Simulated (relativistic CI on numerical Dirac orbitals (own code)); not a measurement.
Radial Dirac CI calculation of Lr2+.

Command:

```sh
python run_levels.py task.json out
```

Input:

```
atom Lr  Z=103  charge=2  electrons=101
nucleus A=266  rms_radius_fm=5.9465
hamiltonian dirac-coulomb  breit=on  qed=on  c_scale=1
orbitals kli  potential=per-configuration
slater_scale 1
correlation none
mixing on
grid step=0.0125 r_max=107.9
scf mixing=2.5 start=green max_iterations=67 tolerance=2e-08 node_fill=0.05
configurations
  [Rn] 5f14 7s
  [Rn] 5f14 6d
  [Rn] 5f14 7p
  [Rn] 5f14 7d
  [Rn] 5f14 7f
end
```

Output:

```
SCF 1: [Rn] 5f14 7s
 iter      energy (Ha)   residual   last orbital (Ha)
    1    -37640.856088   3.26e+00     -1.41149
    2    -34532.474496   6.35e+01     -0.18972
    3    -37573.562920   4.19e+00     -3.41240
    4    -37698.008545   1.60e+00     -1.53015
    5    -37704.897542   9.47e-01     -1.58445
    6    -37705.414594   8.27e-01     -1.45166
    7    -37706.044495   4.87e-01     -1.22129
    8    -37705.975914   5.39e-01     -1.22967
    9    -37706.214760   1.08e-01     -0.87678
   10    -37706.202714   1.97e-01     -0.93354
   11    -37706.201518   5.60e-02     -0.74887
   12    -37706.198663   5.94e-02     -0.74938
   13    -37706.200040   5.53e-02     -0.75010
   14    -37706.204174   4.44e-02     -0.75178
   15    -37706.211703   1.59e-02     -0.75710
   16    -37706.214775   9.66e-04     -0.76008
   17    -37706.214839   3.48e-04     -0.76025
   18    -37706.214855   1.23e-04     -0.76033
   19    -37706.214890   3.82e-06     -0.76034
   20    -37706.214891   4.50e-07     -0.76033
   21    -37706.214891   3.59e-07     -0.76033
   22    -37706.214891   1.78e-07     -0.76033
   23    -37706.214891   2.12e-08     -0.76033
   24    -37706.214891   3.27e-08     -0.76033
   25    -37706.214891   3.00e-08     -0.76033
   26    -37706.214891   1.71e-08     -0.76033
SCF 2: [Rn] 5f14 6d
 iter      energy (Ha)   residual   last orbital (Ha)
    1    -37639.570310   3.27e+00     -1.88836
    2    -34539.567036   6.57e+01     -0.14949
      ... 119 steps not shown
SCF 5: [Rn] 5f14 7f
 iter      energy (Ha)   residual   last orbital (Ha)
   30    -37705.637372   6.36e-06     -0.17868
   31    -37705.637372   8.78e-06     -0.17868
   32    -37705.637373   3.03e-06     -0.17868
   33    -37705.637374   4.35e-06     -0.17868
   34    -37705.637373   2.69e-07     -0.17868
   35    -37705.637373   1.39e-07     -0.17868
   36    -37705.637373   9.01e-08     -0.17868
   37    -37705.637373   9.53e-08     -0.17868
   38    -37705.637373   1.82e-07     -0.17868
   39    -37705.637373   4.26e-08     -0.17868
   40    -37705.637373   2.41e-08     -0.17868
   41    -37705.637373   1.00e-08     -0.17868
orbital energies (Ha): 5d3/2 -6.8363  5d5/2 -6.2115  5f5/2 -1.1780  5f7/2 -1.0819  6s -3.2749  6p1/2 -2.3179  6p3/2 -1.6304  7s -0.7603
configuration averages (Ha): Dirac-Coulomb, Breit, QED
  7s                          -37706.214891   57.319971   41.201946
  6d                          -37706.120972   57.319237   41.200702
  7p                          -37705.995695   57.319799   41.200988
  7d                          -37705.782119   57.319169   41.200857
  7f                          -37705.637373   57.319098   41.200881
levels: no., configuration, term, J, E (cm-1), weight
   1 7s                     2S   1/2              0.0  1.00
   2 6d                     2D   3/2          17683.6  1.00
   3 6d                     2D   5/2          21824.7  1.00
   4 7p                     2P*  1/2          38510.0  1.00
   5 7p                     2P*  3/2          52534.7  1.00
   6 7d                     2D   3/2          93655.4  1.00
   7 7d                     2D   5/2          95192.3  1.00
   8 7f                     2F*  5/2         126312.0  1.00
   9 7f                     2F*  7/2         126334.8  1.00
lowest total energy -37607.692974 Ha
end: converged
```

Against the reference input this run has: SCF mixing 2.5. The reference run ends at -37607.692974 Ha with Breit and QED terms. The iteration limit was 67 against 150. The change (SCF mixing 2.5) leaves the energy and the levels as they were.

With so few configurations and no correlation, terms lie too far apart (by 10 to 50 % or more near neutrality), their order can be wrong, and levels of other configurations are missing.

Run time about 2.3 s of CPU on one thread of Neoverse-N1 (shared host).
